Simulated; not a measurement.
The numbers below are computed, except where a source is named.
The einsteinium anion Es- inside a hard spherical wall (all orbitals vanish at R), configuration held at [Rn] 5f12 7s2 and not refilled when levels cross. Level of theory: scalar-relativistic Kohn-Sham, r2SCAN, spin-unpolarised, spherical densities, finite nucleus; meta-GGA in the generalised Kohn-Sham scheme; Fermi nuclear charge, rms radius 5.85 fm (estimated from 0.836 A^(1/3) + 0.57 fm) (a radial shooting solver on a logarithmic mesh with Libxc functionals). Eigenvalues in eV, with the zero of energy where the potential of the charges vanishes at infinity; a dash marks a level that is unbound or too diffuse for the functional's potential to be trusted. A positive occupied level is held by the wall or, in an anion where self-interaction has pushed it up, behind a barrier. The pressure on the wall is -dE/dV.

R (bohr) = 15: E (hartree) -33798.5304; kinetic (hartree) 41075.495; e(6s) -51.113; e(6p) -17.885; e(7s) 0.659; e(7p, empty) -; e(6d, empty) -; e(5f) 3.739; pressure (GPa) 0.0150
R (bohr) = 12: E (hartree) -33798.5241; kinetic (hartree) 41075.497; e(6s) -50.396; e(6p) -17.211; e(7s) 1.025; e(7p, empty) -; e(6d, empty) -; e(5f) 4.454; pressure (GPa) 0.0586
R (bohr) = 8: E (hartree) -33798.4729; kinetic (hartree) 41075.700; e(6s) -48.436; e(6p) -15.294; e(7s) 2.583; e(7p, empty) 5.835; e(6d, empty) 6.755; e(5f) 6.382; pressure (GPa) 1.25
R (bohr) = 7: E (hartree) -33798.4246; kinetic (hartree) 41075.874; e(6s) -47.393; e(6p) -14.291; e(7s) 3.658; e(7p, empty) 7.733; e(6d, empty) 8.043; e(5f) 7.409; pressure (GPa) 3.23
R (bohr) = 3.5: E (hartree) -33796.4049; kinetic (hartree) 41083.809; e(6s) -33.940; e(6p) -1.831; e(7s) 30.272; e(7p, empty) 49.344; e(6d, empty) 26.585; e(5f) 21.615; pressure (GPa) 531
R (bohr) = 3: E (hartree) -33794.1890; kinetic (hartree) 41092.717; e(6s) -25.922; e(6p) 6.530; e(7s) 52.246; e(7p, empty) 79.234; e(6d, empty) 39.058; e(5f) 30.807; pressure (GPa) 1750

Run times: 6 timed runs behind this took 0.23 to 1.4 s of wall time each (median 0.32 s), on one thread of Intel Xeon Platinum 8259CL. The hosts were shared with other jobs, which can slow a run.
